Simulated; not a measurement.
Molecule: SiO2, net charge 0, triplet state. 
Structure (B3LYP-D3(BJ)/def2-TZVP minimum search):
```xyz
3

O     -1.3009     0.3075    -0.3336
Si    -0.0120    -0.2536     0.3983
O      1.3219     0.1363    -0.3633
```
Charge 0, spin multiplicity 3.

Basis-set convergence of Hartree-Fock and CCSD(T) correlation energies (hartree) with the program. Frozen core in correlated methods unless marked; unrestricted references for open shells; no spin-orbit coupling. Non-relativistic.

The T1 diagnostic of CCSD in the largest basis is 0.085, which is high, so the coupled-cluster rows are less sure than usual. The program attaches cautions to coupled-cluster runs of this state: large orbital response.

| basis | functions | E(HF) | E(corr, CCSD(T)) |
|---|---|---|---|
| aug-cc-pV(D+d)Z | 78 | -438.62994 | -0.46613 |
| aug-cc-pV(T+d)Z | 147 | (withheld) | (withheld) |

Problem. What belongs in the gaps?

Solution. 
- aug-cc-pV(T+d)Z, E(HF): -438.68752
- aug-cc-pV(T+d)Z, E(corr, CCSD(T)): -0.56351
